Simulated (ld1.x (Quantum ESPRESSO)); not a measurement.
**PBE TM semilocal dataset for polonium, scalar-relativistic all-electron reference.**

ld1.x (Quantum ESPRESSO) 7.5 was run on this input:

```
&input
   title='Po', zed=84., rel=1, dft='PBE', iswitch=3,
   config='[Xe] 4f14 5d10 6s2 6p3 6d-2',
   nld=3, rlderiv=2.35, eminld=-4.0, emaxld=5.0, deld=0.02
 /
 &inputp
   pseudotype=1, tm=.true., lloc=1,
   nlcc=.true., rcore=1.25,
   file_pseudopw='Po.pp', file_wfcaegen='ae.wfc', file_wfcncgen='nc.wfc'
 /
3
6S  1  0   2.00   0.00  1.65  1.65  0.0
6D  3  2  -2.00   0.20  1.80  1.80  0.0
6P  2  1   3.00   0.00  2.15  2.15  0.0
 &test
   configts(1)='6s2 6p3'
 /
```

Command:

```bash
ld1.x < Po.in > Po.out
```

The program printed (shortened: banner, matrices, multipoles, cross overlaps and the repeated all-electron block are left out):

```
Program LD1 v.7.5
     --------------------------- All-electron run ----------------------------

     Po
     scalar relativistic calculation

     atomic number is 84.00
     dft =PBE   lsd =0 sic =0 latt =0  beta=0.20 tr2=1.0E-14
     Exchange-correlation= PBE
                           (   1   4   3   4   0   0   0)
     mesh =1283 r(mesh) =  98.90732 a.u. xmin = -7.00 dx = 0.01250
     1 Ry =  13.60569312 eV, c = 137.03599908

     n l     nl                  e(Ry)          e(Ha)          e(eV)
     1 0     1S 1( 2.00)     -6857.3646     -3428.6823    -93299.1984
     2 0     2S 1( 2.00)     -1238.1279      -619.0639    -16845.5882
     2 1     2P 1( 6.00)     -1055.8668      -527.9334    -14365.7994
     3 0     3S 1( 2.00)      -300.9735      -150.4868     -4094.9535
     3 1     3P 1( 6.00)      -249.1043      -124.5522     -3389.2370
     4 0     4S 1( 2.00)       -70.4844       -35.2422      -958.9896
     4 1     4P 1( 6.00)       -53.4993       -26.7496      -727.8947
     3 2     3D 1(10.00)      -197.9131       -98.9565     -2692.7449
     5 0     5S 1( 2.00)       -13.2656        -6.6328      -180.4870
     5 1     5P 1( 6.00)        -8.4349        -4.2174      -114.7626
     4 2     4D 1(10.00)       -34.3628       -17.1814      -467.5300
     4 3     4F 1(14.00)       -13.3569        -6.6785      -181.7299
     5 2     5D 1(10.00)        -3.0699        -1.5350       -41.7685
     6 0     6S 1( 2.00)        -1.8361        -0.9181       -24.9819
     6 1     6P 1( 3.00)        -0.9533        -0.4766       -12.9697

     final scf error:  4.3E-15 reached in  26 iterations

     Etot =  -44384.762375 Ry,  -22192.381188 Ha, -603885.456213 eV

     Ekin =   50552.241162 Ry,   25276.120581 Ha,  687798.279926 eV
     Encl = -111056.623106 Ry,  -55528.311553 Ha,-1511002.333262 eV
     Eh   =   16924.713000 Ry,    8462.356500 Ha,  230272.451269 eV
     Exc  =    -805.093430 Ry,    -402.546715 Ha,  -10953.854146 eV

     normalization and overlap integrals

     s(1S/1S) =  1.000000  <r> =   0.0155  <r2> =    0.0003  r(max) =   0.0095
     s(2S/2S) =  1.000000  <r> =   0.0654  <r2> =    0.0051  r(max) =   0.0554
     s(2P/2P) =  1.000000  <r> =   0.0597  <r2> =    0.0044  r(max) =   0.0465
     s(3S/3S) =  1.000000  <r> =   0.1687  <r2> =    0.0326  r(max) =   0.1563
     s(3P/3P) =  1.000000  <r> =   0.1711  <r2> =    0.0340  r(max) =   0.1563
     s(4S/4S) =  1.000000  <r> =   0.3700  <r2> =    0.1544  r(max) =   0.3479
     s(4P/4P) =  1.000000  <r> =   0.3954  <r2> =    0.1775  r(max) =   0.3703
     s(3D/3D) =  1.000000  <r> =   0.1551  <r2> =    0.0281  r(max) =   0.1280
     s(5S/5S) =  1.000000  <r> =   0.8092  <r2> =    0.7329  r(max) =   0.7552
     s(5P/5P) =  1.000000  <r> =   0.9207  <r2> =    0.9543  r(max) =   0.8346
     s(4D/4D) =  1.000000  <r> =   0.4143  <r2> =    0.1979  r(max) =   0.3750
     s(4F/4F) =  1.000000  <r> =   0.4290  <r2> =    0.2190  r(max) =   0.3351
     s(5D/5D) =  1.000000  <r> =   1.1722  <r2> =    1.5824  r(max) =   0.9942
     s(6S/6S) =  1.000000  <r> =   2.0152  <r2> =    4.5670  r(max) =   1.7668
     s(6P/6P) =  1.000000  <r> =   2.6245  <r2> =    7.8200  r(max) =   2.2405

     ------------------------ End of All-electron run ------------------------

     --------------------- Generating NC pseudopotential ---------------------

      Generating local pot.: lloc=1, matching radius rcloc =   2.1500

      Computing core charge for nlcc:

       r > 1.26 : true rho core
       r < 1.26 : rho core = a sin(br)/r    a=  18.77  b=   2.04

      Integrated core pseudo-charge :  16.78

      Wfc   6S  rcut= 1.639  Using Troullier-Martins method

      Wfc   6D  rcut= 1.812  Using Troullier-Martins method

     ------------------- End of pseudopotential generation -------------------

     Computing logarithmic derivative in   2.34071
     Computing logarithmic derivative in   2.34071
     Computing the partial wave expansion
     R is outside the sphere for l=    0 j= 0.00
       no projector for channel:   1
     R is outside the sphere for l=    2 j= 0.00

     ---------------------- Testing the pseudopotential ----------------------

     Po
     scalar relativistic calculation

     atomic number is 84.00   valence charge is  6.00
     dft =PBE   lsd =0 sic =0 latt =0  beta=0.20 tr2=1.0E-14
     mesh =1283 r(mesh) =  98.90732 xmin = -7.00 dx = 0.01250

     n l     nl             e AE (Ry)        e PS (Ry)    De AE-PS (Ry)
     1 0     6S   1( 2.00)       -1.83613       -1.83614        0.00001
     2 1     6P   1( 3.00)       -0.95326       -0.95326        0.00000

     eps = 6.6E-15  iter =  8

     Etot =  -44384.762375 Ry,  -22192.381188 Ha, -603885.456213 eV
     Etotps =   -43.485594 Ry,     -21.742797 Ha,    -591.651644 eV

     Ekin =       3.989014 Ry,       1.994507 Ha,      54.273295 eV
     Encl =     -23.960939 Ry,     -11.980469 Ha,    -326.005178 eV
     Ehrt =       9.439508 Ry,       4.719754 Ha,     128.431051 eV
     Ecxc =     -32.038264 Ry,     -16.019132 Ha,    -435.902785 eV
     (Ecc =     -28.017930 Ry,     -14.008965 Ha,    -381.203360 eV)
     Epseu=      -0.914913 Ry,      -0.457457 Ha,     -12.448026 eV

     ---------------------- End of pseudopotential test ----------------------
```

Generation and configuration tests took about 1.6 s on one core of a shared server CPU.

Transferability test of the new file with ld1.x, input:

```
&input
   title='Po', zed=84., rel=1, dft='PBE', iswitch=2,
   config='[Xe] 4f14 5d10 6s2 6p3 6d-2'
 /
 &test
   file_pseudo='Po.pp', nconf=8,
   configts(1)='6s2 6p3',
   configts(2)='6s2 6p4',
   configts(3)='6s2 6p2',
   configts(4)='6s2 6p1',
   configts(5)='6s0 6p6',
   configts(6)='6s2 6p3.5',
   configts(7)='6s1 6p5',
   configts(8)='6s2 6p0'
 /
```

```bash
ld1.x < Po.test.in > Po.test.out
```

Pseudopotential blocks of its output, shortened (energy terms left out):

```
     ---------------------- Testing the pseudopotential ----------------------

     n l     nl             e AE (Ry)        e PS (Ry)    De AE-PS (Ry)
     1 0     6S   1( 2.00)       -1.83613       -1.83614        0.00001
     2 1     6P   1( 3.00)       -0.95326       -0.95326        0.00000

     eps = 8.6E-15  iter =  6

     Etot =  -44384.762375 Ry,  -22192.381188 Ha, -603885.456213 eV
     Etotps =   -43.485593 Ry,     -21.742796 Ha,    -591.651628 eV

     ---------------------- End of pseudopotential test ----------------------

          ---------------------- Testing the pseudopotential ----------------------

     n l     nl             e AE (Ry)        e PS (Ry)    De AE-PS (Ry)
     1 0     6S   1( 2.00)       -1.24302       -1.24172       -0.00130
     2 1     6P   1( 4.00)       -0.41319       -0.41277       -0.00042

     eps = 8.6E-15  iter =  9

     Etot =  -44385.439249 Ry,  -22192.719625 Ha, -603894.665552 eV
     Etotps =   -44.162452 Ry,     -22.081226 Ha,    -600.860772 eV
     dEtot_ae =      -0.676874 Ry
     dEtot_ps =      -0.676860 Ry,   Delta E=      -0.000014 Ry

     ---------------------- End of pseudopotential test ----------------------

          ---------------------- Testing the pseudopotential ----------------------

     n l     nl             e AE (Ry)        e PS (Ry)    De AE-PS (Ry)
     1 0     6S   1( 2.00)       -2.49657       -2.50098        0.00442
     2 1     6P   1( 2.00)       -1.55497       -1.55764        0.00268

     eps = 7.7E-17  iter =  8

     Etot =  -44383.513257 Ry,  -22191.756629 Ha, -603868.461099 eV
     Etotps =   -42.234780 Ry,     -21.117390 Ha,    -574.633455 eV
     dEtot_ae =       1.249118 Ry
     dEtot_ps =       1.250813 Ry,   Delta E=      -0.001695 Ry

     ---------------------- End of pseudopotential test ----------------------

          ---------------------- Testing the pseudopotential ----------------------

     n l     nl             e AE (Ry)        e PS (Ry)    De AE-PS (Ry)
     1 0     6S   1( 2.00)       -3.20711       -3.22060        0.01349  !
     2 1     6P   1( 1.00)       -2.20354       -2.21274        0.00920  !

     eps = 1.3E-15  iter =  7

     Etot =  -44381.638436 Ry,  -22190.819218 Ha, -603842.952858 eV
     Etotps =   -40.353471 Ry,     -20.176736 Ha,    -549.036945 eV
     dEtot_ae =       3.123939 Ry
     dEtot_ps =       3.132121 Ry,   Delta E=      -0.008182 Ry

     ---------------------- End of pseudopotential test ----------------------

          ---------------------- Testing the pseudopotential ----------------------

     n l     nl             e AE (Ry)        e PS (Ry)    De AE-PS (Ry)
     1 0     6S   1( 0.00)       -1.38156       -1.39076        0.00920  !
     2 1     6P   1( 6.00)       -0.50474       -0.50553        0.00079

     eps = 7.8E-15  iter =  7

     Etot =  -44383.731763 Ry,  -22191.865882 Ha, -603871.434025 eV
     Etotps =   -42.447315 Ry,     -21.223658 Ha,    -577.525145 eV
     dEtot_ae =       1.030612 Ry
     dEtot_ps =       1.038277 Ry,   Delta E=      -0.007666 Ry

     ---------------------- End of pseudopotential test ----------------------

          ---------------------- Testing the pseudopotential ----------------------

     n l     nl             e AE (Ry)        e PS (Ry)    De AE-PS (Ry)
     1 0     6S   1( 2.00)       -1.52960       -1.52866       -0.00094
     2 1     6P   1( 3.50)       -0.67419       -0.67379       -0.00040

     eps = 2.6E-15  iter = 11

     Etot =  -44385.168357 Ry,  -22192.584178 Ha, -603890.979873 eV
     Etotps =   -43.891651 Ry,     -21.945825 Ha,    -597.176328 eV
     dEtot_ae =      -0.405982 Ry
     dEtot_ps =      -0.406058 Ry,   Delta E=       0.000076 Ry

     ---------------------- End of pseudopotential test ----------------------

          ---------------------- Testing the pseudopotential ----------------------

     n l     nl             e AE (Ry)        e PS (Ry)    De AE-PS (Ry)
     1 0     6S   1( 1.00)       -1.31456       -1.31829        0.00374
     2 1     6P   1( 5.00)       -0.46037       -0.46048        0.00012

     eps = 4.9E-15  iter = 11

     Etot =  -44384.597246 Ry,  -22192.298623 Ha, -603883.209513 eV
     Etotps =   -43.318937 Ry,     -21.659469 Ha,    -589.384166 eV
     dEtot_ae =       0.165129 Ry
     dEtot_ps =       0.166655 Ry,   Delta E=      -0.001526 Ry

     ---------------------- End of pseudopotential test ----------------------

          ---------------------- Testing the pseudopotential ----------------------

     n l     nl             e AE (Ry)        e PS (Ry)    De AE-PS (Ry)
     1 0     6S   1( 2.00)       -3.95809       -3.98686        0.02876  !
     2 1     6P   1( 0.00)       -2.89075       -2.91184        0.02109  !

     eps = 3.5E-16  iter =  7

     Etot =  -44379.095527 Ry,  -22189.547764 Ha, -603808.354819 eV
     Etotps =   -37.794634 Ry,     -18.897317 Ha,    -514.222196 eV
     dEtot_ae =       5.666848 Ry
     dEtot_ps =       5.690958 Ry,   Delta E=      -0.024110 Ry

     ---------------------- End of pseudopotential test ----------------------
```
